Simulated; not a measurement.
The aluminium ion Al4+, 9 electrons, occupied as [He] 2s2 2p5. Method: scalar-relativistic Kohn-Sham, PW91, spin-polarised, spherical densities, point nucleus; open shells are filled with parallel spins first; computed with a radial shooting solver on a logarithmic mesh with Libxc functionals.

Normalised radial functions P(r) = r R(r), r in bohr:

r         1s up
0.01385  1.0597
0.01747  1.2738
0.02204  1.5125
0.02779  1.7687
0.03505  2.0290
0.0442   2.2719
0.05574  2.4683
0.07029  2.5822
0.08864  2.5766
0.1118   2.4239
0.141    2.1184
0.1778   1.6892
0.2242   1.2019
0.2828   0.7424
0.3566   0.3845
0.4497   0.1599
0.5672   0.0506
0.7153   0.0114
0.902    0.0017
1.138    0.0001
1.435    0.0000
1.809    0.0000
2.282    0.0000
2.877    0.0000
3.629    0.0000
4.576    0.0000
5.771    0.0000

1s up: eigenvalue -1592.1 eV, 0 radial nodes, <r> = 0.120 bohr, 90 % of the charge inside 0.215 bohr.

Cost: the calculation behind this needed 0.14 s of wall time on one thread of Arm Neoverse N1. The host was shared with other jobs, which can slow a run.
